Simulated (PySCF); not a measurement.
Mean harmonic wavenumber (cm⁻¹) of eight silicon and germanium compounds: PBE-D3(BJ) beside PBE0-D3(BJ), computed with PySCF for isolated molecules in the bases named; differences from unrounded values. The eight are the first of their class met in an unordered collection, after screening for sound electronic states; none was chosen by its value. Each level has its own optimised geometry.

| molecule | basis | PBE0-D3(BJ) | PBE-D3(BJ) | difference |
|---|---|---|---|---|
| CH₆BClO₂Si, SMILES OB(O)C[SiH2]Cl | def2-SVP | 1189 | 1148 | -40 |
| C₂H₉FSi₂, SMILES C[Si@H](F)[SiH2]C | def2-SVP | 1249 | 1211 | -38 |
| C3H7NSi, SMILES C1([SiH3])=NCC1 | def2-SVP | 1321 | 1272 | -48 |
| CH6BClGeO, SMILES CO[B](Cl)[GeH3] | def2-SVP | 1164 | 1122 | -42 |
| FH₈NSi₃, SMILES N[SiH2][SiH2][SiH2]F | def2-SVP | 1076 | 1040 | -36 |
| Si(F)(NMe2) (C₂H₆FNSi), SMILES N([Si]F)(C)C (connectivity only; charge and spin as stated), neutral, multiplicity 1 | def2-SVP | 1394 | 1346 | -48 |
| C4H9FSi, SMILES C[SiH](C)/C=C\F | def2-SVP | 1327 | 1285 | -43 |
| C₃H₈F₂Si, SMILES CCC[SiH](F)F | def2-SVP | 1332 | 1290 | -42 |

PBE-D3(BJ) lies below PBE0-D3(BJ) in 8 and above it in 0 of the eight; the mean signed difference is -42 and the largest -48 cm⁻¹.
